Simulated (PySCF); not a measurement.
# Two-component Hartree-Fock for Th⁶¹⁺ (thorium, charge +61)

Start: [Ar] 3d10 4s1; 4s1/2 filled at m_j = +1/2. Calculated with PySCF 2.14 in an uncontracted even-tempered set (16 s from 11 bohr⁻², ratio 2.8; 13 p from 14 bohr⁻², ratio 2.8; 8 d from 25 bohr⁻², ratio 2.8; 4 f from 55 bohr⁻², ratio 3): generalised Hartree-Fock with the X2C-1e Hamiltonian and a Gaussian nucleus; one run each with spin-orbit coupling (SO) switched off, then screened by Boettger's factors.

| spinor shell | electrons | ε, spin-free (eV) | ε, screened SO (eV) | weight of nominal j (screened SO) | rms radius, screened SO (bohr) |
| --- | --- | --- | --- | --- | --- |
| 1s1/2 | 2 | -114123.2 | -114059.1 | 1.000 | 0.0158 |
| 2s1/2 | 2 | -24336.2 | -24317.0 | 1.000 | 0.0638 |
| 2p1/2 | 2 | -21023.6 | -23561.4 | 1.000 | 0.0535 |
| 2p3/2 | 4 | -21023.6 | -20107.8 | 1.000 | 0.0628 |
| 3s1/2 | 2 | -8731.4 | -8726.1 | 1.000 | 0.161 |
| 3p1/2 | 2 | -7784.7 | -8397.1 | 1.000 | 0.152 |
| 3p3/2 | 4 | -7784.7 | -7558.5 | 1.000 | 0.169 |
| 3d3/2 | 4 | -6956.1 | -7059.9 | 1.000 | 0.146 |
| 3d5/2 | 6 | -6956.1 | -6885.7 | 1.000 | 0.150 |
| 4s1/2 | 1 | -4290.1 | -4288.9 | 1.000 | 0.328 |

| quantity | spin-free | screened SO |
| --- | --- | --- |
| E (hartree) | -23238.12805 | -23307.03101 |
| M_J | 1/2 | 1/2 |
| ⟨J²⟩ | 0.750 | 0.750 |
| ⟨L²⟩ | 0.000 | 0.152 |
| ⟨S²⟩ | 0.750 | 0.902 |

Each row is a mean over spinors that exchange with the open shell spreads, by up to 8.042 eV (3s1/2).

Breit and QED terms are absent; they matter most for the inner s and p1/2 levels.

Densities and radii are taken from the X2C orbitals without a picture-change correction, which distorts them close to the nucleus.

Without spin-orbit coupling the j labels of p, d and f shells carry no meaning; the spin-free column gives the mean over the occupied spinors of each nl shell.
